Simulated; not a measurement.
Reactions of `O[SiH](O)C[SiH](F)F`.

Calculated with an electronic-structure code (gas phase, PBE0-D4/def2-TZVP geometries, no zero-point term in ΔE). CCSD(T)/CBS is the MP2 limit (def2-TZVPP, def2-QZVPP) plus CCSD(T) − MP2 in def2-TZVPP, frozen cores. This one scheme is used for every species. DFT in def2-TZVPP. One conformer a species, not always the lowest.

```
                                                                       reaction  MP2/CBS(def2) (kcal/mol)  PBE-D4 (kcal/mol)  CCSD(T)/CBS(def2) (kcal/mol)
                       `O[SiH](O)C[SiH](F)F` + H–F → `O[SiH](O)CF` + `F[SiH2]F`                      38.6               33.9                          35.8
`O[SiH](O)C[SiH](F)F` + `N[SiH](Cl)Cl` → `O[SiH](O)N[SiH](Cl)Cl` + `C[SiH](F)F`                     -15.8              -13.0                         -15.5
  `O[SiH](O)C[SiH](F)F` + `N[SiH](O)Cl` → `O[SiH](O)N[SiH](O)Cl` + `C[SiH](F)F`                     -16.8              -14.9                         -16.7
          `O[SiH](O)C[SiH](F)F` + `O[SiH3]` → `F[SiH](F)O[SiH3]` + `C[SiH](O)O`                     -28.7              -24.5                         -28.6
                     `O[SiH](O)C[SiH](F)F` + `BO` → `BOC[SiH](F)F` + `O[SiH2]O`                      34.9               32.3                          33.1
   `O[SiH](O)C[SiH](F)F` + `F[SiH](F)F` → `F[SiH](F)[Si](F)(F)F` + `C[SiH](O)O`                      15.9               10.1                          14.3
        `O[SiH](O)C[SiH](F)F` + `O[SiH2]O` → `O[SiH2]O[SiH](F)F` + `C[SiH](O)O`                     -27.9              -23.7                         -27.9
     `O[SiH](O)C[SiH](F)F` + `[OH][AlH2]` → `O[SiH](O)[O][AlH2]` + `C[SiH](F)F`                     -29.7              -25.7                         -29.8
                   `O[SiH](O)C[SiH](F)F` + CH₃OH → `CO[SiH](O)O` + `C[SiH](F)F`                     -25.0              -21.7                         -24.7
        `O[SiH](O)C[SiH](F)F` + `C[SiH2]F` → `C[SiH2][SiH](O)O` + `FC[SiH](F)F`                      76.8               64.7                          72.6
```

Largest T1 diagnostic: 0.014, for `BO`.

Wall-clock times of runs on species here (2 to 13 atoms): PBE-D4/def2-TZVPP single point (25 runs), 0.2 to 4.9 s each on 2 to 4 threads, plus one NVIDIA H100 GPU for 4 of the runs; CCSD(T)/def2-TZVPP single point (25 runs), 0.25 s to 2.5 min each on 2 to 4 threads, plus one NVIDIA H100 GPU for 7 of the runs; PBE0-D4/def2-TZVP relaxation (25 runs), 0.76 to 96 s each on 2 to 4 threads, plus one NVIDIA H100 GPU for 4 of the runs; PBE0-D4/def2-TZVP vibrational analysis (17 runs), 1.2 s to 2.6 min each on 2 to 4 threads. They ran on various AMD EPYC, Arm Neoverse and Intel Xeon processors (where recorded). Some hosts and some GPUs were shared with other jobs. The program was a development build.
